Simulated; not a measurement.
Values are calculated unless marked as measured or tabulated.
At59+, configuration [Ar] 3d7 4s1 (not the ground configuration). Code: a radial shooting solver on a logarithmic mesh with Libxc functionals. Model: Dirac Kohn-Sham, PBE, spin-unpolarised, spherical densities, point nucleus; open shells are shared between the two j in proportion to 2j + 1.

Unscreened Slater integrals over Kohn-Sham orbitals (hartree). Large and small components are both included.

\begin{tabular}{lr}
integral & value \\ \hline
F0(4s1/2,4s1/2) & 2.8763 \\
F0(4s1/2,3d5/2) & 3.5871 \\
G2(4s1/2,3d5/2) & 0.35076 \\
F0(4s1/2,3d3/2) & 3.6094 \\
G2(4s1/2,3d3/2) & 0.34574 \\
F0(4s1/2,3p3/2) & 3.5101 \\
G1(4s1/2,3p3/2) & 0.37127 \\
F0(3d5/2,3d5/2) & 6.1635 \\
F2(3d5/2,3d5/2) & 3.1837 \\
F4(3d5/2,3d5/2) & 2.0588 \\
F0(3d5/2,3d3/2) & 6.2583 \\
F2(3d5/2,3d3/2) & 3.2118 \\
G2(3d5/2,3d3/2) & 3.1285 \\
G4(3d5/2,3d3/2) & 2.0218 \\
F0(3d5/2,3p3/2) & 5.7029 \\
F2(3d5/2,3p3/2) & 2.7202 \\
G1(3d5/2,3p3/2) & 2.8409 \\
G3(3d5/2,3p3/2) & 1.9137 \\
F0(3d3/2,3d3/2) & 6.3596 \\
F2(3d3/2,3d3/2) & 3.2475 \\
F0(3d3/2,3p3/2) & 5.7767 \\
F2(3d3/2,3p3/2) & 2.7071 \\
G1(3d3/2,3p3/2) & 2.7675 \\
G3(3d3/2,3p3/2) & 1.8634 \\
F0(3p3/2,3p3/2) & 5.4390 \\
F2(3p3/2,3p3/2) & 2.6999 \\
\end{tabular}

Time and hardware: the calculation behind this needed 0.08 s of wall time on one thread of Intel Xeon Platinum 8375C. The host was shared with other jobs, which can slow a run.
